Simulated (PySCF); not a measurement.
All values below come from B3LYP-D3(BJ)/def2-TZVP run with PySCF. Gas-phase values, no solvent. One relaxed conformer stands for a flexible species; it need not be the lowest. B3LYP has the VWN-RPA correlation part, as in Gaussian. Excitations are Tamm–Dancoff values on a coarser integration grid. The basis has no diffuse functions, so Rydberg states are missing or too high.

Reference species (SMILES): `C=NBC` (neutral, multiplicity 1).

The S1–T1 gap (TDA) is 0.54 eV and the S1 excitation (TDA) comes out as 4.66 eV.

Changed species: `B(=C)NC`.

Task: Give the shifts of the S1–T1 gap (TDA) and S1 excitation (TDA).

Result: the S1–T1 gap (TDA) falls by 0.06 eV, to 0.48 eV; the S1 excitation (TDA) rises by 0.16 eV, to 4.82 eV.
